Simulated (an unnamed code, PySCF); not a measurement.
Constitutional and geometric isomers with formula CH4B2O. Isolated molecules, 0 K electronic values unless said otherwise. One relaxed conformer stands for each flexible species; it need not be the lowest. Strings in code marks are SMILES. Quantity: electronic energy of isomers of CH4B2O relative to `BCB=O` (H–B–C–B torsion 89°, B–C–B–O torsion 0°). Level 1: PBE-D3(BJ)/def2-TZVP // B3LYP-D3(BJ)/def2-TZVP (PySCF). Level 2: frozen-core CCSD(T)/cc-pVTZ // B3LYP-D3(BJ)/def2-TZVP (unnamed code).

| case | level 1 (kcal/mol) | level 2 (kcal/mol) |
|---|---|---|
| `CBB=O` (C–B–B–O torsion 13°) | 2.5 | 3.1 |
| `BOB=C` (H–B–O–B torsion 10°, B–O–B–C torsion 157°) | 17.8 | withheld |
| `C=BBO` (C–B–B–O torsion 180°, B–B–O–H torsion 0°) | 36.9 | 39.8 |
| `BB1CO1` (H–B–B–O torsion 92°) | 51.4 | 56.5 |
| `BBC=O` (H–B–B–C torsion 95°, B–B–C–O torsion 87°) | 73.8 | 80.1 |
| `OC1BB1` (H–O–C–B torsion 0°) | 81.0 | 90.5 |

### Question
Fit level 2 = a + b·x to the 5 complete rows by least squares, with x = level 1 in kcal/mol. Give a, b and the rms residual, and predict the withheld value.

### Answer
Means of the 5 rows: x̄ = 49.12, ȳ = 54 kcal/mol. Σ(x − x̄)² = 3953.4 and Σ(x − x̄)(y − ȳ) = 4359.9, so b = 1.103 and a = ȳ − b·x̄ = -0.18 kcal/mol. The rms residual is 0.88 kcal/mol. At x = 17.8 the line gives 19.5 kcal/mol. The run for `BOB=C` (H–B–O–B torsion 10°, B–O–B–C torsion 157°) gave 20.9 kcal/mol, so the line is off by 1.4 kcal/mol, within twice the rms residual.

Codes: unnamed code, PySCF.
